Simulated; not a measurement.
The same molecule with X = V, Nb, Ta. PBE0-D4/def2-TZVP geometries, multiplicity 1.

Elements past krypton have def2 core potentials. Scalar relativity is left out up to krypton.

| X | molecule | mean X–F bond length / Å | mean X–N bond length / Å | HOMO–LUMO gap (PBE0/def2-TZVPP) / eV | HOMO energy (PBE/def2-TZVPP) / eV | HOMO energy (PBE0/def2-TZVPP) / eV |
| --- | --- | --- | --- | --- | --- | --- |
| V | `C[N]=[V]([F])([F])[F]` | 1.733 | 1.593 | 5.97 | -7.24 | -8.78 |
| Ta | `C[N]=[Ta]([F])([F])[F]` | 1.881 | 1.752 | 7.01 | -6.48 | -7.84 |

Q: Give the row for X = Nb, `C[N]=[Nb]([F])([F])[F]`. (Best estimate.)

A: Computed: 
| X | molecule | mean X–F bond length / Å | mean X–N bond length / Å | HOMO–LUMO gap (PBE0/def2-TZVPP) / eV | HOMO energy (PBE/def2-TZVPP) / eV | HOMO energy (PBE0/def2-TZVPP) / eV |
| --- | --- | --- | --- | --- | --- | --- |
| Nb | `C[N]=[Nb]([F])([F])[F]` | 1.872 | 1.730 | 6.77 | -6.73 | -8.14 |

From V to Ta the mean X–F bond length rises at each step, by 0.148 Å in all; the mean X–N bond length rises at each step, by 0.159 Å in all; the HOMO–LUMO gap (PBE0/def2-TZVPP) rises at each step, by 1.04 eV in all; the HOMO energy (PBE/def2-TZVPP) rises at each step, by 0.76 eV in all; the HOMO energy (PBE0/def2-TZVPP) rises at each step, by 0.94 eV in all.

Positive LUMOs are unbound, so they and the gaps depend on the basis.

Wall times of runs on species here (9 atoms): PBE0-D4/def2-TZVPP single point (3 runs), 3.1 to 7 s each; PBE0-D4/def2-TZVP relaxation (3 runs), 18 to 59 s each; PBE0-D4/def2-TZVP vibrational analysis (3 runs), 99 s to 5.6 min each. They ran on 4 to 8 threads of Arm Neoverse V2 or Intel Xeon at 2.5 GHz (where recorded). Some hosts were shared, so the times are rough. The program was a development build.
